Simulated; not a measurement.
An input meant for cis-MnF2(acac)2 (C₁₀H₁₄F₂MnO₄) (charge 0, quartet; atoms displaced at random, 0.03 Å in each coordinate; with a point charge).

```yaml
crystal:
  periodic: [false, false, false]
  atoms:
    - {symbol: Mn, position_ang: [0.679939, 0.014799, 0.708070]}
    - {symbol: F, position_ang: [0.626489, 0.189349, 2.412693]}
    - {symbol: F, position_ang: [2.394932, -0.143525, 0.580681]}
    - {symbol: O, position_ang: [-1.339650, 0.129919, 0.618142]}
    - {symbol: C, position_ang: [-1.935851, 1.067925, 1.031029]}
    - {symbol: C, position_ang: [-3.460353, 0.859463, 1.287132]}
    - {symbol: C, position_ang: [-1.434963, 2.379466, 1.175737]}
    - {symbol: C, position_ang: [-0.103060, 2.757544, 0.836240]}
    - {symbol: C, position_ang: [0.350821, 4.150811, 1.035739]}
    - {symbol: O, position_ang: [0.752026, 1.899959, 0.542810]}
    - {symbol: H, position_ang: [-4.027605, 1.709030, 1.481691]}
    - {symbol: H, position_ang: [-3.831663, 0.283327, 0.366508]}
    - {symbol: H, position_ang: [-3.617982, 0.080341, 2.096217]}
    - {symbol: H, position_ang: [-2.143246, 3.246080, 1.558113]}
    - {symbol: H, position_ang: [-0.525584, 4.861588, 1.260910]}
    - {symbol: H, position_ang: [0.770093, 4.467082, -0.002602]}
    - {symbol: H, position_ang: [1.124198, 4.230594, 1.713728]}
    - {symbol: O, position_ang: [0.480470, -1.937572, 0.851635]}
    - {symbol: C, position_ang: [0.934995, -2.724407, -0.052573]}
    - {symbol: C, position_ang: [0.986885, -4.162503, 0.433054]}
    - {symbol: C, position_ang: [1.254150, -2.415054, -1.351292]}
    - {symbol: C, position_ang: [1.126142, -1.102157, -1.949627]}
    - {symbol: C, position_ang: [1.297927, -0.816095, -3.419114]}
    - {symbol: O, position_ang: [0.612382, -0.068594, -1.278623]}
    - {symbol: H, position_ang: [1.258212, -4.871146, -0.465315]}
    - {symbol: H, position_ang: [1.746473, -4.215062, 1.192765]}
    - {symbol: H, position_ang: [0.049322, -4.417217, 0.841682]}
    - {symbol: H, position_ang: [1.622096, -3.208778, -2.066448]}
    - {symbol: H, position_ang: [1.423269, -1.775970, -3.973858]}
    - {symbol: H, position_ang: [2.140133, -0.123311, -3.519516]}
    - {symbol: H, position_ang: [0.345745, -0.335845, -3.839084]}
basis:
  gaussian: {orbitals: def2-SVP, final_grid: {core_spheres: 20, valence_spheres: 16, degree: 47}, point_charges: [{charge: 0.50, position_ang: [7.168, 0.669, 0.438]}]}
magnetization: {spin_polarized: true, initial_magnetization: 9}
hamiltonian: {xc: {name: PBE0-DH}}
scf: {omitted_lower_state_checks: [starts]}
```

```sh
$ dft run in.yaml --threads 2 --pin off --events-out ev --progress --plain --max-ram 32768MiB --backend cuda --devices 0, --max-vram 18GiB
```

It prints (some lines left out):

```
Functional definition: PBE0-DH
3307 factors; integrals over basis functions are off by at most 1.4e-3 eV
mean field evaluation 1: about -55443.6896 eV, gradient 6.1e1 eV
mean field evaluation 2: about -55444.0855 eV, gradient 6.1e1 eV
mean field evaluation 4: about -55450.5346 eV, gradient 5.0e1 eV
mean field evaluation 8: about -55462.5993 eV, gradient 6.1e0 eV
mean field evaluation 16: about -55463.4783 eV, gradient 5.5e-1 eV
mean field evaluation 32: about -55463.5072 eV, gradient 1.2e-3 eV
mean field -55463.50717847 eV, -2038.2462942935 hartree, gradient 2.7e-6 eV, S^2 24.833452; 0 other end points of the search recorded, 0 dependent functions left out
21 core orbitals not correlated: weight in the atoms' cores, before any rotation towards them, 1.000 or more for the frozen orbitals, at most 0.000 for the correlated occupied ones
reference -55463.50722125 eV, -2038.2462958655 hartree; 58, 49 occupied and 246, 255 virtual orbitals, 3307 factors
second order -90.07582023 eV of doubles, -0.00000000 eV of singles
Total energy: -55474.76669878 eV, -2038.6600740327 hartree
Checks for a lower state left out: starts
```

In this input the spin is set far too high (9 unpaired electrons typed, 3 in the quartet as meant). The run converged. The result belongs to that input, not to the species as meant.

Correlated methods freeze 21 core orbitals; core or outer-core shells of Mn are correlated, in sets that lack core-valence functions.

Run time: the run behind this (31 atoms in its input) needed 25 s of wall time on one NVIDIA H100 GPU, with 2 threads of AMD EPYC 7R13. The host and GPU were shared, so the time is rough. The program was a development build.
